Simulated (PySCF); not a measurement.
# Predicted spectroscopic data

[PySCF 2.14.0 with density-fitted response routines: geometry from GFN2-xTB; GIAO PBE0/pcSseg-1 shieldings; non-relativistic Hamiltonian; gas phase; one averaged value for each set of equivalent atoms; one conformer]

Shifts are taken against calculated references (same method and geometry level): ¹H (31.72 ppm), ¹³C (186.93 ppm) vs TMS. Splittings of carbon signals by F and P are missing where no couplings were computed. Where no couplings were computed, multiplicities follow the n + 1 count of equivalent neighbours, and m marks all less simple cases (inequivalent or close neighbours, rings, F or P nearby). Shifts are as computed. Against solution values, carbons near 30 ppm lie about +3 ppm off and those near 130 ppm about +5 ppm; carbons on Cl a further +6 ppm. Of 1211 compounds with measured shifts, 218 miss one by over three times the rms of a fit or turn the order of signals round; such compounds aren't used in these exercises. Carbons bonded to Cl come out too deshielded.

Compound 1 (C8H7FO). ¹H NMR (600 MHz, computed): δ 8.41 (m, 1H), 8.24 (m, 1H), 7.83 (m, 1H), 7.76 (m, 1H), 2.61 (s, 3H). ¹³C{¹H} NMR (computed): δ 166.1, 144.9, 142.2, 140.4, 135.8, 134.2, 129.8, 23.8. Structure: SMILES Cc1cccc(C(=O)F)c1.

Compound 2 (C5H7ClO). ¹H NMR (600 MHz, computed): δ 3.61 (s, 1H), 1.81 (s, 6H). ¹³C{¹H} NMR (computed): δ 204.1, 73.8, 37.2, 37.1. Structure: `CC(C)(Cl)C=C=O`.

Of two timed runs behind this (PBE0/pcSseg-1 NMR shielding; inputs of 14 to 17 atoms), the shorter took 18 s of wall time and the longer 32 s, on one thread of Arm Neoverse V1 (where recorded). Some hosts were shared with other jobs.
